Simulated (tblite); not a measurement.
C5H6F3O2P.
Numbering: `[CH3:1][C:2]#[C:3][P@:4](=[O:5])([OH:6])[CH2:7][C:8]([F:9])([F:10])[F:11]` (hydrogens: H12, H13, H14 on C1; H15 on O6; H16, H17 on C7)

Structure optimised with GFN2-xTB, isolated species.

Problem. What internal coordinates does the optimisation give?

Solution. 
| bond | length (Å) | order |
| --- | --- | --- |
| C1–C2 | 1.439 | single |
| C2≡C3 | 1.203 | triple |
| C3–P4 | 1.764 | single |
| P4=O5 | 1.460 | double |
| P4–O6 | 1.608 | single |
| P4–C7 | 1.849 | single |
| C7–C8 | 1.501 | single |
| C8–F9, C8–F11 | 1.345 | single |
| C8–F10 | 1.332 | single |
| C1–H12, C1–H13, C1–H14 | 1.089 | single |
| O6–H15 | 0.959 | single |
| C7–H16 | 1.091 | single |
| C7–H17 | 1.089 | single |

Bonds in one row agree within 0.01 Å and their mean is given. Orders are formal, as drawn. A selection of angles:
| angle | degrees |
| --- | --- |
| C2–C1–H12 | 109.5 |
| H12–C1–H13 | 109.3 |
| C1–C2–C3 | 178.5 |
| C2–C3–P4 | 175.3 |
| C3–P4–O5 | 117.1 |
| C3–P4–O6 | 104.6 |
| C3–P4–C7 | 104.7 |
| O5–P4–O6 | 112.5 |
| O5–P4–C7 | 115.9 |
| O6–P4–C7 | 100.0 |
| P4–O6–H15 | 108.5 |
| P4–C7–C8 | 107.3 |
| P4–C7–H16 | 109.5 |
| P4–C7–H17 | 111.0 |
| C8–C7–H16 | 109.3 |
| C8–C7–H17 | 109.8 |
| H16–C7–H17 | 110.0 |
| C7–C8–F9 | 111.9 |
| C7–C8–F10 | 112.8 |
| F9–C8–F10 | 107.1 |
| F9–C8–F11 | 105.9 |

Dihedral angles: C3–P4–C7–C8 -78° (synclinal); P4–C7–C8–F9 46° (synclinal); H15–O6–P4–C3 115° (anticlinal).

The O–P distances run from 1.460 Å (P4=O5, drawn double) to 1.608 Å (P4–O6, drawn single), a spread of 0.148 Å. The C–P distances run from 1.764 Å (C3–P4, drawn single) to 1.849 Å (P4–C7, drawn single), a spread of 0.085 Å. The C–C distances run from 1.203 Å (C2≡C3, drawn triple) to 1.501 Å (C7–C8, drawn single), a spread of 0.298 Å. P4 (phosphoryl phosphorus) is distorted tetrahedral (angles from 100.0° to 117.1°). Of the pairs four or more bonds apart, C3···F9 is among the closest relative to their van der Waals radii: 2.85 Å, 90 % of the sum of Bondi's values.

Point group: C1 (no symmetry element, even within 0.4 Å). Its GFN2-xTB frequencies are all real (lowest 27 cm⁻¹). One conformer, not necessarily the lowest (C3–P4–O6–H 115°, C3–P4–C7–C8 -78°).

All values are computed, not measured.

Wall-clock times with 17 atoms in the input: GFN2-xTB harmonic vibrations run, 0.74 s; GFN2-xTB geometry optimisation, 1 s. They ran on one thread of Arm Neoverse V1. Each time covers all that its run computed. The hosts were shared with other jobs.
